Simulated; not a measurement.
Reaction (cleavage of the Si–Ge bond): `C[CH2][GeH2][SiH3]` + `B[SiH2]N` → `B[SiH2]N[SiH3]` + `C[CH2][GeH3]`

Gas-phase electronic energies from the program, PBE0-D4/def2-TZVP geometries. CCSD(T)/CBS is the MP2 limit (def2-TZVPP, def2-QZVPP) plus CCSD(T) − MP2 in def2-TZVPP, frozen cores. For Ge outer-core shells are correlated without core-valence functions, which leaves a few kJ/mol of doubt a bond. Scalar relativity is left out up to krypton. Each species was taken in one conformer, which may not be the lowest.

`C[CH2][GeH2][SiH3]`:

```xyz
14

C    -1.532    0.992   -0.569
C    -0.059    1.343   -0.428
Ge    0.890    0.194    0.857
Si    0.850   -2.087    0.169
H    -2.058    1.076    0.385
H    -1.671   -0.032   -0.926
H    -2.034    1.655   -1.279
H     0.456    1.262   -1.389
H     0.064    2.376   -0.093
H     2.354    0.659    1.002
H     0.219    0.323    2.241
H     1.502   -2.230   -1.162
H    -0.551   -2.578    0.052
H     1.569   -2.952    1.142
```

`B[SiH2]N`:

Cartesian coordinates in Å:
```
B 1.211 0.596 0.932
Si 0.162 -0.388 -0.460
N -1.493 0.096 -0.477
H 0.696 1.161 1.854
H 2.407 0.589 0.900
H 0.409 -1.841 -0.147
H 0.702 -0.187 -1.834
H -2.125 -0.276 -1.167
H -1.968 0.250 0.398
```

`B[SiH2]N[SiH3]`:

Z-matrix (Å, degrees):
```
Si
N 1 1.733
B 1 2.003 2 113.1
H 1 1.490 2 107.6 3 124.8
H 1 1.502 2 113.1 3 -118.8
Si 2 1.725 1 128.4 3 -160.0
H 2 1.010 1 115.0 3 29.2
H 3 1.196 1 119.8 2 167.5
H 3 1.198 1 123.0 2 -15.5
H 6 1.491 2 113.5 1 -97.9
H 6 1.485 2 107.3 1 21.7
H 6 1.488 2 110.2 1 141.7
```

`C[CH2][GeH3]`:

Cartesian coordinates in Å:
```
C 1.053 -0.937 -0.309
C 0.567 0.478 -0.030
Ge -1.361 0.574 0.310
H 0.560 -1.364 -1.186
H 2.130 -0.961 -0.495
H 0.852 -1.603 0.534
H 0.789 1.139 -0.873
H 1.079 0.900 0.840
H -1.726 -0.294 1.530
H -2.139 0.045 -0.909
H -1.803 2.023 0.586
```

```tsv
level	ΔE (eV)
SCS-MP2/def2-TZVPP	-0.47
MP2/def2-QZVPP	-0.44
```

Question: What does CCSD(T)/CBS give? (Estimate.)

Answer: Computed: -0.38 eV. The listed levels differ from it by -0.09, -0.06 eV.

Largest T1 diagnostic among the species: 0.011.

From PBE to PBE0 (25 % exact exchange), in def2-TZVPP and without D4, ΔE moves by −0.06 eV. In def2-TZVPP, CCSD(T) changes the Hartree–Fock value by +0.17 eV (the triples alone add +0.02 eV) and MP2 changes it by +0.13 eV.

CCSD(T)/CBS has its own doubt, a few kJ/mol and more with outer-core shells, so smaller differences from it don't rank the levels.

Wall-clock times of runs on species here (9 to 14 atoms): PBE0-D4/def2-TZVPP single point (4 runs), 1.8 to 3.2 s each on 2 to 4 threads, plus one NVIDIA H100 GPU for one of the runs; PBE0-D4/def2-TZVP relaxation (4 runs), 8 to 44 s each on 2 to 4 threads, plus one NVIDIA H100 GPU for one of the runs; CCSD(T)/def2-QZVPP single point, 23 s on one NVIDIA H100 GPU, with 2 threads; PBE0-D4/def2-TZVP vibrational analysis (3 runs), 73 s to 2.2 min each on 2 to 4 threads. They ran on various AMD EPYC and Arm Neoverse processors (where recorded). Some hosts and some GPUs were shared, so the times are rough. The program was a development build.
